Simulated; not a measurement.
An input meant for ReO₂ (charge 0, doublet; atoms displaced at random, 0.03 Å in each coordinate).

```yaml
crystal:
  periodic: [false, false, false]
  atoms:
    - {symbol: Re, position_ang: [0.156057, 0.326589, -0.450815]}
    - {symbol: O, position_ang: [1.284306, -0.620721, 0.359739]}
    - {symbol: O, position_ang: [-1.388799, 0.360006, 0.182996]}
basis:
  gaussian: {orbitals: def2-mTZVPP, final_grid: {core_spheres: 1, valence_spheres: 1, degree: 3}}
magnetization: {spin_polarized: true, initial_magnetization: 1}
hamiltonian: {xc: {name: wB97M-V}}
scf: {omitted_lower_state_checks: [starts]}
output: {forces: true}
```

```sh
$ dft run in.yaml --threads 2 --pin off --events-out ev --progress --plain --max-ram 4352MiB
```

Output, abridged:

```
Functional definition: wB97M-V
637 factors; their error is unknown
201 factors; integrals over basis functions are off by at most 1.2e-5 eV
mean field evaluation 1: about -6209.5044 eV, gradient 5.6e1 eV
mean field evaluation 2: about -6140.9948 eV, gradient 1.5e2 eV
mean field evaluation 4: about -6220.6766 eV, gradient 2.9e0 eV
mean field evaluation 8: about -6220.7210 eV, gradient 1.6e-1 eV
mean field evaluation 16: about -6204.6701 eV, gradient 6.1e-1 eV
mean field evaluation 32: about -6207.2688 eV, gradient 7.1e-1 eV
mean field -6207.27890160 eV, -228.1132921892 hartree, gradient 1.7e-5 eV, S^2 0.755907; 0 other end points of the search recorded, 0 dependent functions left out
reference -6207.27894097 eV, -228.1132936360 hartree; 16, 15 occupied and 68, 69 virtual orbitals, 637 factors
Total energy: -6207.27894097 eV, -228.1132936360 hartree
Atom 0 at     0.156057     0.326589    -0.450815 Å, force     0.101130    -1.535505     2.074211 eV/Å
Atom 1 at     1.284306    -0.620721     0.359739 Å, force     5.965917    -1.302673    -0.828259 eV/Å
Atom 2 at    -1.388799     0.360006     0.182996 Å, force    -6.067048     2.838177    -1.245953 eV/Å
Dipole moment:     0.193766     0.470195    -0.734065 e Å
Checks for a lower state left out: starts
```

(1) Something in this input is off. What?

Results:

(1) The integration grid is far too coarse. The calculation finished and met its thresholds. The result belongs to that input, not to the species as meant.

Time and hardware: the run behind this (3 atoms in its input) took 11 s of wall time on 2 threads of Intel Xeon Platinum 8375C. The host was shared, so the time is rough. The program was a development build.
